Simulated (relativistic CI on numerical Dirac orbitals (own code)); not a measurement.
# Forbidden lines of Ts¹⁷⁺

These numbers are calculated, not measured: Dirac-Coulomb-Breit CI, KLI orbitals optimised for each configuration, model QED, unscaled Slater integrals (own radial code, finite nucleus).

Configurations in the expansion (outside the closed core [Xe] 4f14 5d10): 5f14 6s2 6p6, 5f14 6s2 6p5 6d, 5f14 6s2 6p5 6f, 5f14 6s 6p6 6d, 5f13 6s2 6p6 5g, 5f14 6s2 6p5 7s, 5f13 6s2 6p6 6d, 5f14 6s2 6p5 6g, 5f14 6s 6p6 6f, 5f14 6s2 6p5 5g, 5f14 6s2 6p5 7p, 5f13 6s2 6p6 7s, 5f14 6s 6p6 6g, 5f13 6s2 6p6 7p, 5f14 6s2 6p5 7d, 5f13 6s2 6p6 6f, 5f14 6s2 6p5 8s, 5f14 6s 6p6 7s, 5f14 6p6 6d2, 5f14 6p5 6d3, 5f14 6p5 6d2 6f, 5f13 6p6 5g 6d2, 5f14 6p5 6d2 7s, 5f13 6p6 6d3. Double excitations out of closed p, d and f shells are left out; levels of such configurations are missing from the list, as are those of other unlisted configurations, and high levels can miss mixing partners. These lack a partner that the ground configuration has and come out too high: 5f14 6s2 6p5 6g, 5f14 6s2 6p5 5g, 5f14 6s2 6p5 7p, 5f13 6s2 6p6 7s, 5f13 6s2 6p6 7p.

```
λ vac (nm)                      Lower                       Upper  Type   A (s⁻¹)  E lower (cm⁻¹)  E upper (cm⁻¹)
    14.944  5f14 6s2 6p5 6d 3P°_1 [3]  5f14 6s2 6p5 6d 3F°_2 [36]    E2  1.87e+06          521314         1190466
    15.129  5f14 6s2 6p5 6d 3P°_1 [3]  5f14 6s2 6p5 5g 1F°_3 [35]    E2  3.23e+05          521314         1182308
    15.182  5f14 6s2 6p5 6d 3F°_3 [4]  5f14 6s2 6p5 6d 3F°_2 [36]    M1  2.24e+06          531801         1190466
    15.348  5f14 6s2 6p5 6d 3P°_0 [2]  5f13 6s2 6p6 6d 1D°_2 [24]    E2  5.43e+05          504389         1155955
    15.485  5f14 6s2 6p5 6d 3D°_2 [5]  5f14 6s2 6p5 5g 1F°_3 [35]    E2  5.52e+05          536514         1182308
    15.526  5f14 6s2 6p5 6d 3F°_3 [4]  5f14 6s2 6p5 5g 1G°_4 [33]    E2  6.09e+05          531801         1175876
    15.607  5f14 6s2 6p5 6d 3P°_1 [3]  5f13 6s2 6p6 6d 3G°_3 [27]    E2  3.26e+05          521314         1162048
    15.616  5f14 6s2 6p5 6d 3F°_3 [4]  5f14 6s2 6p5 5g 3G°_4 [32]    E2  2.97e+05          531801         1172155
    15.641  5f14 6s2 6p5 6d 3D°_2 [5]  5f14 6s2 6p5 5g 1G°_4 [33]    E2  1.28e+06          536514         1175876
    15.732  5f14 6s2 6p5 6d 3D°_2 [5]  5f14 6s2 6p5 5g 3G°_4 [32]    E2  7.36e+05          536514         1172155
    15.757  5f14 6s2 6p5 6d 3P°_1 [3]  5f13 6s2 6p6 6d 1D°_2 [24]    E2  3.75e+05          521314         1155955
    15.786  5f14 6s2 6p5 6d 3P°_1 [3]  5f14 6s2 6p5 5g 3F°_3 [23]    E2  7.02e+05          521314         1154769
    15.862  5f14 6s2 6p5 6d 3P°_0 [2]  5f14 6s2 6p5 5g 3F°_2 [18]    E2  2.36e+05          504389         1134827
    15.915  5f14 6s2 6p5 6d 3F°_3 [4]  5f14 6s2 6p5 5g 3H°_5 [25]    E2  2.65e+06          531801         1160150
    15.986  5f14 6s2 6p5 6d 3D°_2 [5]  5f13 6s2 6p6 6d 3G°_3 [27]    E2  2.08e+05          536514         1162048
    16.175  5f14 6s2 6p5 6d 3D°_2 [5]  5f14 6s2 6p5 5g 3F°_3 [23]    E2  3.64e+05          536514         1154769
    16.300  5f14 6s2 6p5 6d 3P°_1 [3]  5f14 6s2 6p5 5g 3F°_2 [18]    E2  2.77e+05          521314         1134827
    16.583  5f14 6s2 6p5 6d 3F°_3 [4]  5f14 6s2 6p5 5g 3F°_2 [18]    M1  3.96e+05          531801         1134827
    17.032  5f14 6s2 6p5 6d 3F°_4 [6]  5f14 6s2 6p5 5g 3G°_5 [34]    E2  2.58e+05          593853         1180972
    17.444  5f14 6s2 6p5 6d 1D°_2 [7]  5f14 6s2 6p5 5g 1G°_4 [33]    E2  8.35e+05          602598         1175876
    17.494  5f14 6s2 6p5 6d 3F°_4 [6]  5f14 6s2 6p5 5g 3H°_6 [30]    E2  2.10e+06          593853         1165487
    17.548  5f14 6s2 6p5 6d 3F°_4 [6]  5f13 6s2 6p6 6d 3G°_5 [29]    E2  2.22e+05          593853         1163728
    17.557  5f14 6s2 6p5 6d 1D°_2 [7]  5f14 6s2 6p5 5g 3G°_4 [32]    E2  7.45e+05          602598         1172155
    17.854  5f14 6s2 6p5 6d 3D°_3 [8]  5f14 6s2 6p5 5g 3G°_5 [34]    E2  1.58e+06          620874         1180972
    17.875  5f14 6s2 6p5 6d 1D°_2 [7]  5f13 6s2 6p6 6d 3G°_3 [27]    E2  2.81e+05          602598         1162048
    18.140  5f14 6s2 6p5 6d 3D°_3 [8]  5f14 6s2 6p5 5g 3G°_4 [32]    E2  3.24e+05          620874         1172155
    18.180  5f14 6s2 6p5 6d 3D°_2 [5]  5f13 6s2 6p6 6d 3G°_4 [17]    E2  1.57e+05          536514         1086576
    18.477  5f14 6s2 6p5 6d 3F°_3 [4]  5f13 6s2 6p6 6d 3H°_5 [15]    E2  1.44e+05          531801         1073017
    18.533  5f14 6s2 6p5 6d 3D°_3 [8]  5f13 6s2 6p6 6d 3F°_4 [26]    E2  3.18e+05          620874         1160444
    19.402  5f14 6s2 6p5 6d 1P°_1 [9]  5f14 6s2 6p5 5g 1F°_3 [35]    E2  6.43e+05          666905         1182308
```

Terms are leading LS components. Brackets give the number of a level in order of energy, since labels repeat. The list gives strong lines, with weight on those to low levels, among the lowest 183 of 2172 levels, so that lines to higher ones, which can be the strongest, are missing. Levels whose partners in the same complex of configurations lie outside the list can be far off, and so can their lines. Rates are taken at the computed energies, electric ones in the length gauge.

At this charge energies of transitions that change n are usually good to better than 1 %, and those within a shell (Δn = 0) to a few per cent.

LS names give the leading component of a level, which can be under half, so a name can repeat, a term be missing and a line seem to break the LS rules.

Time and hardware: the calculation behind this took 4.6 s of wall time on one thread of Intel Xeon Platinum 8375C (Ice Lake). The host was shared with other jobs.
